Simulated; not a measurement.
Reactions of `N[SiH]([SiH3])[InH2]`.

Calculated with an electronic-structure code (gas phase, PBE0-D4/def2-TZVP geometries, no zero-point term in ΔE). CCSD(T)/CBS is the MP2 limit (def2-TZVPP, def2-QZVPP) plus CCSD(T) − MP2 in def2-TZVPP, frozen cores. This one scheme is used for every species. Functionals use def2-TZVPP. No spin–orbit coupling; open shells (•) take unrestricted orbitals. def2 core potentials past Kr. For As, In, Se outer-core shells are correlated without core-valence functions, which leaves a few kJ/mol of doubt a bond. Scalar relativity is left out up to krypton. Each species was taken in one conformer, which may not be the lowest.

| reaction | CCSD(T)/CBS(def2) (kcal/mol) |
| --- | --- |
| `N[SiH]([SiH3])[InH2]` + `[SeH]C1C[SiH2]1` → `[InH2][CH]1C[SiH2]1` + `N[SiH]([SiH3])[SeH]` | -22.0 |
| `N[SiH]([SiH3])[InH2]` + `C=NCS` → `C=NCS[SiH3]` + `N[SiH2][InH2]` | -13.6 |
| `N[SiH]([SiH3])[InH2]` → `[InH2]`• + `N[SiH][SiH3]`• | ? |
| `N[SiH]([SiH3])[InH2]` + `[AsH3]` → `[AsH2][InH2]` + `N[SiH2][SiH3]` | -12.5 |
| `N[SiH]([SiH3])[InH2]` + HCl → `N[SiH]([SiH3])Cl` + `[InH3]` | -20.2 |

Question: Fill in the missing values. (An estimate is asked.)

Answer: Computed: `N[SiH]([SiH3])[InH2]` → `[InH2]`• + `N[SiH][SiH3]`•: +62.0 kcal/mol.

Largest T1 diagnostic: 0.018, for `[InH2]`•.

Wall times of runs on species here (2 to 12 atoms): PBE0-D4/def2-TZVPP single point (15 runs), 0.2 to 7.5 s each; PBE0-D4/def2-TZVP vibrational analysis (12 runs), 1.5 s to 3.9 min each. They ran on 2 to 4 threads of various Arm Neoverse and Intel Xeon processors (where recorded). Some hosts were shared, so the times are rough. The program was a development build.
